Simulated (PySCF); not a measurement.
PySCF was given this input:
```python
from pyscf import gto, scf, dft

mol = gto.M(
    atom='''
C    -0.04046149    0.72612472   -0.44062276
O     0.13213903    0.00998327    0.79933407
C    -0.00392786   -0.73449555   -0.42841980
H     0.84763084    1.27754798   -0.73314511
H    -0.97631255    1.25796217   -0.56708935
H    -0.91196936   -1.31448875   -0.54559744
H     0.91074188   -1.24564105   -0.71206477
H    -0.66086697   -0.00502153    1.37747944
''',
    basis='cc-pvdz',
    charge=1,
    verbose=4,
)

mf = dft.RKS(mol)
mf.xc = 'pbe0'
mf.kernel()
mf.analyze()
```

**Question.** Predict the HOMO-LUMO gap from PySCF with PBE0/cc-pVDZ.

**Answer.** 11.20 eV

**Question.** Give the HOMO energy at the level PBE0/cc-pVDZ.

**Answer.** -16.79 eV

**Question.** Estimate the total energy that PBE0/cc-pVDZ returns for this input.

**Answer.** -153.9199 Eh
